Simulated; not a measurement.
The gradient vanishes at this geometry of C2H6F2Si (drawn as C[SiH2]C(F)F) (point group Cs).

```xyz
11

C     -0.8803     0.5771     1.2492
Si     0.6731     0.2466     0.2471
C      0.2263    -0.7416    -1.3583
F      0.5906    -0.0483    -2.4779
F      0.8830    -1.9393    -1.3952
H     -0.8078     0.1308     2.2425
H     -1.7644     0.1590     0.7619
H     -1.0461     1.6487     1.3725
H      1.6482    -0.5780     1.0048
H      1.3220     1.5089    -0.1890
H     -0.8444    -0.9641    -1.4578
```
Charge 0, spin multiplicity 1.

### Question
Minimum or saddle, according to PBE0/def2-TZVP, restricted as run?

### Answer
Saddle of order 2, 164i, 64i cm⁻¹. Modes (cm⁻¹): 164i, 64i, 177, 235, 327, 506 (the lowest ones). The lowest imaginary mode moves mainly H8, H6, H7. Stepping along it and relaxing lowers the energy by 3.29 kcal/mol: the bonds are kept (that point against this one: another conformation, C–Si–C–F torsions 58/176° against 120/121°), and the point group is then C1 (minimum). Another start of this set ends 0.40 kcal/mol lower than the final point (same bonds; that end against this one: another conformation, C–Si–C–F torsions 59° against 58/176°; Cs).
